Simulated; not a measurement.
A nudged elastic band was laid between two geometries of AlClFH3O (7 atoms, charge 0, multiplicity 1).

The calculation used RKS revPBE-D4/def2-SVP.

- movable images: 7
- climbing image: yes
- spring: 5.0 eV/Å²
- optimiser: quadratic models (default)
- start path: through a guess of the saddle point
- force threshold: 0.05 eV/Å
- iteration limit: 60
- end points: relaxed

Image 0:

```xyz
7
Properties=species:S:1:pos:R:3
Al 0.150 0.026 0.141
H 0.031 0.766 1.544
Cl 1.812 0.400 -1.137
F -1.294 -0.419 -0.656
O 0.371 -1.901 0.728
H -0.424 -2.314 0.323
H 0.286 -2.037 1.693
```

Image 8:

```xyz
7
Properties=species:S:1:pos:R:3
Al 0.133 -0.636 -0.290
H 0.173 0.276 1.872
Cl 1.794 0.527 -0.836
F -1.404 -0.004 -0.527
O 0.383 -2.274 0.147
H -0.360 -2.884 0.279
H 0.213 -0.485 1.991
```

Question: Which bonds break or form, and what moves?

Answer: Bonds broken: Al1–H2, O5–H7. Bonds formed: H2–H7. AlClFH3O becomes AlClFHO + H2.

Question: Give the energies along the band, and the barrier.

Answer: The forces met the threshold. The highest image is number 4 of 0 to 8, 68.4 kJ/mol above the first end and 70.3 kJ/mol above the last; the last end lies 1.9 kJ/mol below the first. A vibrational analysis at the climbing image gives one clearly imaginary mode, 1036i cm⁻¹: a first-order saddle point. The orbitals stay closed-shell, which can raise the energy where a bond breaks towards radicals; this wasn't checked here.

```tsv
image	path coordinate (Å)	energy (kJ/mol)	Al1–H2 (Å)	O5–H7 (Å)	H2–H7 (Å)
0	0.00	0.0	1.59	0.98	2.82
1	0.38	3.3	1.60	0.98	2.42
2	0.76	14.1	1.61	0.99	1.97
3	1.14	36.8	1.65	1.03	1.50
4	1.53	68.4	1.77	1.27	1.07
5	1.85	41.4	1.93	1.62	0.85
6	2.17	12.2	2.14	1.96	0.79
7	2.50	0.3	2.32	2.31	0.77
8	2.82	-1.9	2.35	2.57	0.77
```

Question: What is the geometry of the highest image?

Answer: 
```xyz
7
Properties=species:S:1:pos:R:3
Al 0.155 -0.277 -0.076
H 0.161 -0.024 1.675
Cl 1.823 0.558 -1.048
F -1.390 -0.072 -0.709
O 0.359 -1.979 0.650
H -0.392 -2.604 0.606
H 0.214 -1.081 1.538
```

Question: What are the harmonic wavenumbers there?

Answer: 1036i, 154, 192, 269, 351, 489, 504, 685, 736, 854, 1009, 1349, 1706, 1858, 3699 cm⁻¹.

The run took 82 s on 1 thread of Intel(R) Xeon(R) 6975P-C (Granite Rapids) (shared host), peak memory 0.16 GiB.
